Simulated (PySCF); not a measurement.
SiOBr₂, SMILES [Si](=O)(Br)Br. Atoms are numbered in the order given.

```xyz
4

Si     0.0000     0.0000     0.8348
O      0.0000     0.0000     2.3627
Br     0.0000    -1.7909    -0.4370
Br     0.0000     1.7909    -0.4370
```
Charge 0, spin multiplicity 1.

Geometry optimised at B3LYP-D3(BJ)/def2-SVP.

Method: ωB97X/def2-TZVPD in PySCF.

Mulliken values depend strongly on the basis, most of all with diffuse functions as here. ESP charges are fitted to the potential on shells at 1.4 to 2.0 van der Waals radii. Atomic charges (e):

```
atom  Mulliken  meta-Löwdin         IAO  ESP fit
----  --------  -----------  ----------  -------
Si1       0.69         1.13  (withheld)     0.51
O2       -0.43        -0.77  (withheld)    -0.49
Br3      -0.13        -0.18  (withheld)    -0.01
Br4      -0.13        -0.18  (withheld)    -0.01
```

### Question
What belongs in the gaps? (Estimate from the structure and the level; the computed values follow.)

### Answer

- Si1, IAO: 1.17
- O2, IAO: -0.81
- Br3, IAO: -0.18
- Br4, IAO: -0.18
